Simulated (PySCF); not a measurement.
CHCl, SMILES [CH]Cl (connectivity only; charge and spin as stated), neutral, multiplicity 1. Heavy atoms are numbered as in [CH:1][Cl:2]. Hydrogens are named by the atom that carries them.

The structure is a stationary point at ωB97X-D3(BJ)/def2-TZVPD. The isomer is the one that the SMILES or the coordinates give; other isomers of the formula were not compared.

Computed with PBE/def2-TZVPD run with PySCF.

Mulliken values depend strongly on the basis, most of all with diffuse functions as here. ESP charges are fitted to the potential on shells at 1.4 to 2.0 van der Waals radii. Atomic charges (e), one atom of each kind:

```tsv
atom	IAO	Mulliken	meta-Löwdin	ESP fit
C1 (CH)	-0.34	-0.11	-0.27	?
Cl2	0.18	0.00	0.15	?
H on C1	0.16	0.12	0.12	?
```

What belongs in the gaps? (An estimate is asked for; the answer gives what the named calculation found.)


- C1 (CH), ESP fit: -0.37
- Cl2, ESP fit: 0.13
- H on C1, ESP fit: 0.24
